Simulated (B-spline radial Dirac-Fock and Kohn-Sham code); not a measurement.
Calculated with a radial atomic solver, using Dirac-Fock energy differences between relaxed states, corrected for Breit and QED terms. Free neutral atoms.

**Question.** Order these X-ray lines by photon energy, lowest first.
A. Er Lβ7
B. Ir Lη
C. Rn Lβ6
D. As Kβ1
E. W Lβ15
F. Tm Lβ15

**Answer.** A (8297.4 eV), F (8455.9 eV), B (9645.1 eV), E (9945.7 eV), D (11722.9 eV), C (13512.7 eV).
